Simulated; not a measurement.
Program: an electronic-structure code. Geometries: PBE0-D4/def2-TZVP. ΔE: electronic, gas phase. CBS: MP2 limit from def2 TZ/QZ plus the TZ coupled-cluster correction, frozen cores. Functionals use def2-TZVPP. B3LYP here is the variant with VWN-RPA as its local correlation; programs differ in this. Each species was taken in one conformer, which may not be the lowest.

Reaction (ligand exchange at the Si–N bond): `CN([SiH2]F)[SiH2]F` + `N=C(N)S` → `N=C(S)N[SiH2]F` + `CN[SiH2]F`

`CN([SiH2]F)[SiH2]F`:

Cartesian coordinates in Å:
```
C -0.060 0.016 1.512
N -0.058 -0.054 0.045
Si -1.055 1.053 -0.801
F -0.504 2.552 -0.695
Si 1.049 -1.131 -0.695
F 2.561 -0.630 -0.543
H 0.177 -0.961 1.943
H -1.047 0.307 1.881
H 0.670 0.739 1.886
H -1.078 0.679 -2.230
H -2.394 1.078 -0.168
H 0.994 -2.436 0.003
H 0.742 -1.213 -2.138
```

`N=C(N)S`:

```xyz
8

N    -0.480   -0.008    1.517
C    -0.186    0.016    0.287
N     1.114   -0.028   -0.146
S    -1.405    0.101   -1.016
H    -1.477   -0.099    1.672
H     1.783    0.057    0.606
H     1.337    0.505   -0.970
H    -0.686   -0.544   -1.950
```

`N=C(S)N[SiH2]F`:

Z-matrix (Å, degrees):
```
Si
N 1 1.733
F 1 1.593 2 112.5
H 1 1.481 2 104.0 3 115.4
H 1 1.471 2 111.2 3 -122.3
C 2 1.374 1 120.7 3 72.2
H 2 1.007 1 121.6 3 -99.7
S 6 1.784 2 112.1 1 172.4
N 6 1.265 2 119.3 1 -5.9
H 8 1.340 6 95.6 2 165.8
H 9 1.011 6 114.2 2 174.1
```

`CN[SiH2]F`:

Cartesian coordinates in Å:
```
C 0.445 -1.060 -0.813
N 0.617 0.079 0.066
Si -0.634 0.935 0.820
F -1.442 1.935 -0.143
H 0.485 -0.790 -1.874
H 1.206 -1.823 -0.624
H -0.528 -1.520 -0.627
H 1.529 0.502 0.012
H -0.035 1.778 1.879
H -1.643 -0.036 1.303
```

```tsv
level	ΔE (kJ/mol)	difference from CCSD(T)/CBS
PBE-D4	3.4	0.5
r2SCAN-D4	2.7	-0.2
PBE0-D4	3.1	0.2
B3LYP-D4	1.6	-1.3
ωB97X-V	3.1	0.2
ωB97M-V	3.7	0.8
B2PLYP	0.9	-2.0
PBE	2.1	-0.8
r2SCAN	2.4	-0.5
PBE0	2.0	-0.9
B3LYP	-0.5	-3.4
HF/def2-TZVPP	-1.8	-4.7
MP2/def2-TZVPP	3.2	0.3
SCS-MP2/def2-TZVPP	2.3	-0.6
CCSD/def2-TZVPP	2.7	-0.2
CCSD(T)/def2-TZVPP	3.5	0.6
HF/def2-QZVPP	-1.8	-4.7
MP2/def2-QZVPP	2.8	-0.1
SCS-MP2/def2-QZVPP	2.0	-0.9
HF/CBS(def2)	-1.8	-4.7
MP2/CBS(def2)	2.5	-0.4
CCSD/CBS(def2)	2.1	-0.8
CCSD(T)/CBS	2.9	0
```

Largest T1 diagnostic among the species: 0.014.

In def2-TZVPP, CCSD(T) changes the Hartree–Fock value by +5.4 kJ/mol (the triples alone add +0.8 kJ/mol) and MP2 changes it by +5.0 kJ/mol.

CCSD(T)/CBS has its own doubt, a few kJ/mol and more with outer-core shells, so smaller differences from it don't rank the levels.

Wall-clock times of runs on species here (8 to 13 atoms): PBE-D4/def2-TZVPP single point (4 runs), 0.75 to 13 s each on 2 to 4 threads, plus one NVIDIA H100 GPU for one of the runs; r2SCAN-D4/def2-TZVPP single point (4 runs), 1.3 to 14 s each on 2 to 4 threads, plus one NVIDIA H100 GPU for one of the runs; CCSD(T)/def2-TZVPP single point (4 runs), 8.5 s to 4.3 min each on 2 to 4 threads, plus one NVIDIA H100 GPU for 2 of the runs; PBE0-D4/def2-TZVP vibrational analysis (2 runs), 29 s to 3.2 min each on 2 to 4 threads. They ran on various AMD EPYC, Arm Neoverse and Intel Xeon processors. The hosts and some GPUs were shared, so the times are rough. The program was a development build.
